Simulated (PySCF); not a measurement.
# Correlation energy of Pa⁸⁰⁺ (protactinium, charge +80)

[Ne] 3s1, 2S determinant. Computed with PySCF 2.14 in an even-tempered Gaussian basis (16 s from 29 bohr⁻², ratio 2.5; 12 p from 37 bohr⁻², ratio 2.5; 4 d from 130 bohr⁻², ratio 2.7; 4 f from 200 bohr⁻², ratio 2.7), with the spin-free X2C one-electron Hamiltonian (Gaussian nucleus). Frozen: 1s2; 9 electrons correlated; the 16 highest virtual orbitals of each spin left out.

```csv
level,correlation energy (mhartree)
CCSD,-383.50
(T),-0.04
CCSD(T),-383.54
```

Diagnostics: T1 = 2.4e-05, D1 = 0.0001, largest double amplitude 0.001.

Is a single reference adequate?

Yes, within this model without spin-orbit coupling: T1 lies below 0.03 and no double amplitude reaches 0.07.

At this charge the one-electron X2C treatment keeps the bare 1/r₁₂, with no two-electron picture change or Breit term. The effect here is smaller than on the frozen 1s shell; and a scalar Hamiltonian misses the large spin-orbit splitting of the p shells, which matters for ns² → np² pairs.
